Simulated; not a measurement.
`CCB(C)O`, relaxed with RKS PBE-D4/def2-SVP from a rough embedded geometry. The force threshold is 0.03 eV/Å; the program also tests the step.

The species carries charge 0 and has multiplicity 1.

Start:

```xyz
14

C     0.979   -1.388   -0.606
C     0.935    0.057   -0.404
B    -0.261    0.421    0.589
C    -1.373    1.450    0.122
O    -0.237   -0.041    1.986
H     1.194   -1.989    0.316
H     1.831   -1.664   -1.333
H     0.073   -1.788   -1.063
H     1.909    0.421   -0.009
H     0.789    0.586   -1.398
H    -2.153    1.573    0.903
H    -1.935    0.945   -0.766
H    -1.006    2.321   -0.244
H    -0.746   -0.903    1.907
```

Task: How much energy does the relaxation release, and in how many steps? (Best estimate.)

Result: The calculation gave: 29.68 kcal/mol, in 15 steps.

Task: Which bonds change most? (Best estimate.)

Result: the program gave: B3–O5 from 1.472 to 1.371 Å; C4–H13 from 1.013 to 1.110 Å; C1–C2 from 1.459 to 1.533 Å; C4–H12 from 1.167 to 1.114 Å.

Task: Give the relaxed structure. (Estimate.)

Result: The calculation gave: 
```xyz
14

C     1.241   -1.469   -0.408
C     0.665   -0.055   -0.556
B    -0.543    0.332    0.408
C    -1.322    1.699    0.270
O    -0.967   -0.530    1.387
H     1.619   -1.657    0.621
H     2.095   -1.657   -1.091
H     0.481   -2.250   -0.629
H     1.463    0.707   -0.394
H     0.338    0.128   -1.605
H    -1.885    1.969    1.186
H    -2.066    1.599   -0.553
H    -0.663    2.544   -0.017
H    -0.455   -1.361    1.380
```
